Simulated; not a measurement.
Results at the PBE0-D4/def2-TZVP geometry: size of the dipole moment (PBE/def2-TZVPP) 0.93 D; HOMO energy (B3LYP/def2-TZVPP) -6.56 eV; size of the dipole moment (ωB97M-V/def2-TZVPP) 0.94 D.

Each molecule was computed in one conformer, which needn't be the lowest.

(1) Which molecule gave them?
A. `FC1=C[SiH2][SiH2]1`
B. `[NH2][AlH][CH]=O`
C. `CBNC=[Se]`
D. `CSB(N)F`

Answers

(1) D. The others give `FC1=C[SiH2][SiH2]1`: 0.84, -7.66, 1.09; `CBNC=[Se]`: 2.58, -6.02, 2.90; `[NH2][AlH][CH]=O`: 1.59, -6.26, 1.84.

B3LYP here is the variant with VWN-RPA as its local correlation; programs differ in this.

Wall times of runs on species here: PBE0-D4/def2-TZVP vibrational analysis (2 runs), 96 s to 7.5 min each. They ran on 2 to 4 threads of Arm Neoverse V1 (where recorded). Some shared hosts; development build.
